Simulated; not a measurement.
Consider the redistribution: `O[SiH](I)CF` + `C[SiH](Cl)CCl` → `C[SiH](O)CF` + `ClC[SiH](Cl)I`.

Computed with an electronic-structure code on PBE0-D4/def2-TZVP structures; ΔE is electronic, products minus reactants. CBS: MP2 limit from def2 TZ/QZ plus the TZ coupled-cluster correction, frozen cores. def2 core potentials past Kr. For I outer-core shells are correlated without core-valence functions, which leaves a few kJ/mol of doubt a bond. One conformer a species, not always the lowest.

| level | ΔE (kJ/mol) |
| --- | --- |
| MP2/def2-QZVPP | 12.5 |
| CCSD/CBS(def2) | 13.1 |

(1) What does CCSD(T)/CBS give? (Best estimate.)

Largest T1 diagnostic among the species: 0.011.

## Answers

(1) The calculation gave: +12.8 kJ/mol. The listed levels differ from it by -0.3, 0.3 kJ/mol.

In def2-TZVPP, CCSD(T) changes the Hartree–Fock value by −4.1 kJ/mol (the triples alone add −0.3 kJ/mol) and MP2 changes it by −5.0 kJ/mol.

CCSD(T)/CBS has its own doubt, a few kJ/mol and more with outer-core shells, so smaller differences from it don't rank the levels.

Wall times of runs on species here (8 to 12 atoms): PBE0-D4/def2-TZVPP single point (4 runs), 2.7 to 8.5 s each; PBE0-D4/def2-TZVP vibrational analysis (2 runs), 2.9 min each. They ran on 4 threads of Arm Neoverse V2 or Intel Xeon Platinum 8259CL (where recorded). Some hosts were shared with other jobs. The program was a development build.
